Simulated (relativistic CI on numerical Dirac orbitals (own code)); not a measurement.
Radial parameters of Lr³²⁺

Computed by Dirac-Coulomb-Breit CI, orbitals from a KLI potential per configuration, model QED, unscaled Slater integrals (own radial code, finite nucleus).

Slater integrals F^k, G^k are unscaled and averaged over j, outside the closed core [Kr] 4d10 4f14; ζ comes from projecting the Hamiltonian with its Breit term on Σ l·s of the shell.

- 5s²5p⁶5d³: F^2(5d,5d) = 170610, F^4(5d,5d) = 118280, ζ(5d) = 76135 cm⁻¹; <r>(5d) = 0.6087, <r^2>(5d) = 0.4165 (bohr units).
- 5s²5p⁶5d²5f: F^2(5d,5d) = 170600, F^4(5d,5d) = 118260, ζ(5d) = 76325, F^2(5d,5f) = 162260, F^4(5d,5f) = 111280, G^1(5d,5f) = 200450, G^3(5d,5f) = 129380, G^5(5d,5f) = 94951, ζ(5f) = 13207 cm⁻¹; <r>(5d) = 0.6086, <r^2>(5d) = 0.4165, <r>(5f) = 0.6486, <r^2>(5f) = 0.4769 (bohr units).
- 5s²5p⁵5d⁴: ζ(5p) = 750740, F^2(5d,5d) = 170690, F^4(5d,5d) = 118330, F^2(5p,5d) = 175950, G^1(5p,5d) = 217220, G^3(5p,5d) = 139080, ζ(5d) = 76406 cm⁻¹; <r>(5p) = 0.5591, <r^2>(5p) = 0.3505, <r>(5d) = 0.6083, <r^2>(5d) = 0.4161 (bohr units).

(1) Give the Racah parameters of the d shell in 5s²5p⁶5d³.

Averages of the first 10 configurations, taken without configuration mixing, which lowers the lowest level and can move excited configurations by several eV; other configurations of the list can lie among them:

```json
{"Configuration": "5s²5p⁶5d³", "Parity": "even", "States": "120", "Average energy above the lowest level (eV)": "44.6"}
{"Configuration": "5s²5p⁶5d²5f", "Parity": "odd", "States": "630", "Average energy above the lowest level (eV)": "231.1"}
{"Configuration": "5s²5p⁵5d⁴", "Parity": "odd", "States": "1260", "Average energy above the lowest level (eV)": "246.6"}
{"Configuration": "5s²5p⁶5d²5g", "Parity": "even", "States": "810", "Average energy above the lowest level (eV)": "399.3"}
{"Configuration": "5s²5p⁶5d²6s", "Parity": "even", "States": "90", "Average energy above the lowest level (eV)": "262.4"}
{"Configuration": "5s5p⁶5d⁴", "Parity": "even", "States": "420", "Average energy above the lowest level (eV)": "438.0"}
{"Configuration": "5s²5p⁶5d5f6s", "Parity": "odd", "States": "280", "Average energy above the lowest level (eV)": "450.2"}
{"Configuration": "5s²5p⁶5d²6p", "Parity": "odd", "States": "270", "Average energy above the lowest level (eV)": "344.9"}
{"Configuration": "5s5p⁶5d³5f", "Parity": "odd", "States": "3360", "Average energy above the lowest level (eV)": "623.3"}
{"Configuration": "5s²5p⁶5d6s6p", "Parity": "odd", "States": "120", "Average energy above the lowest level (eV)": "564.3"}
```

Results:

(1) B = F²/49 − 5F⁴/441 = 2141 cm⁻¹ and C = 35F⁴/441 = 9387 cm⁻¹.

Run time: the calculation behind this took 2.2 s of wall time on one thread of Intel Xeon 6975P-C (Granite Rapids). The host was shared with other jobs, which can slow a run.
